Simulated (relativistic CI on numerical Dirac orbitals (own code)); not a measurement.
**Db XXXVIII: q coefficients and field-shift factors**

Computed by Dirac-Coulomb-Breit CI, separate exchange-only KLI orbitals for each configuration, derivatives by finite differences, unscaled Slater integrals, QED left out (own radial code, finite nucleus).

Configurations in the expansion (outside the closed core [Kr] 4d10 4f14): 5s²5p⁶, 5s²5p⁵5d, 5s²5p⁵5f, 5s5p⁶5d, 5s5p⁶5f, 5p⁶5d², 5p⁵5d³, 5p⁵5d²5f. Double excitations out of closed p, d and f shells are left out; levels of such configurations are missing from the list, as are those of other unlisted configurations, and high levels can miss mixing partners.

With x = (α/α₀)² − 1 an excitation energy changes as ω = ω₀ + qx; K = 2q/ω₀ is the relative enhancement. Terms are leading LS components, so labels can repeat. The field-shift factor is F = δν/δ⟨r²⟩ for the transition from the lowest level.

Lowest level 5s²5p⁶ ¹S0.

```tsv
Level	ω₀ (cm⁻¹)	q (cm⁻¹)	F (GHz/fm²)
5s²5p⁵5d ³P°0	1115752	70530	124
5s²5p⁵5d ³P°1	1150884	80270	128
5s²5p⁵5d ³F°3	1165743	72960	120
5s²5p⁵5d ³D°2	1174072	72840	125
5s²5p⁵5d ³F°4	1368600	305500	168
5s²5p⁵5d ¹D°2	1384752	305200	176
5s²5p⁵5d ³D°3	1418812	303700	180
5s²5p⁵5d ¹P°1	1539445	321800	147
5s²5p⁵5d ³F°2	2487476	2.216e+06	-2480
5s²5p⁵5d ¹P°1	2604202	2.167e+06	-2390
5s²5p⁵5d ³P°2	2719729	2.451e+06	-2420
5s²5p⁵5d ³F°3	2734191	2.446e+06	-2420
5s²5p⁵5f ³D1	2836669	378900	-222
```

At this charge energies of transitions that change n are usually good to better than 1 %, and those within a shell (Δn = 0) to a few per cent.

**Question.** Which transition from the lowest level has the largest |K|?

**Answer.** 5s²5p⁵5d ³P°2 at 2719729 cm⁻¹, K = 1.8.
